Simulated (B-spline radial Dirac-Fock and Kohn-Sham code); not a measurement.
# Auger decay of the 4p3/2 hole in Rf⁵⁺

System: rutherfordium as Rf⁵⁺ in the configuration [Rn] 5f13 (tabulated as the ground configuration, which this calculation does not bear out).

These are calculated numbers from a radial atomic solver; the model is a relativistic independent-particle model: LDA orbitals of the hole state, radiative multipoles to third order, Auger rates from the Coulomb interaction with a continuum orbital, Dirac-Fock energies. Kinetic energies are configuration averages from the vacuum level; the two-hole energies are estimated from single-hole states.

```tsv
transition	kinetic energy (eV)	width (meV)	share (%)
N3-N4O4	51.40	228	2.6
N3-N4O5	69.87	326	3.7
N3-N5O4	132.6	1360	15.4
N3-N5O5	152.3	1600	18.1
N3-N6O1	–	140	1.6
N3-N7O1	–	327	3.7
N3-N5P1	253.7	279	3.2
N3-N5P2	287.3	268	3.0
N3-N5O6	311.6	249	2.8
N3-N5P3	313.0	222	2.5
N3-N5O7	315.0	300	3.4
N3-N7O2	–	215	2.4
N3-N6O3	–	564	6.4
N3-N7O3	–	682	7.7
N3-N7O5	–	116	1.3
N3-O3O5	988.2	137	1.5
```

A dash stands for an energy that rests on an unreliable hole state.

Coster-Kronig rates are the weakest part of this model and often come out 1.5 to 2.5 times too large. The listed channels hold 79 % of the non-radiative rate. Summed by principal shells, of 8.85 eV in all: NNO 75.9 %, NNP 13.3 %, NOO 8.7 %, NOP 1.4 %, NNN 0.8 %.
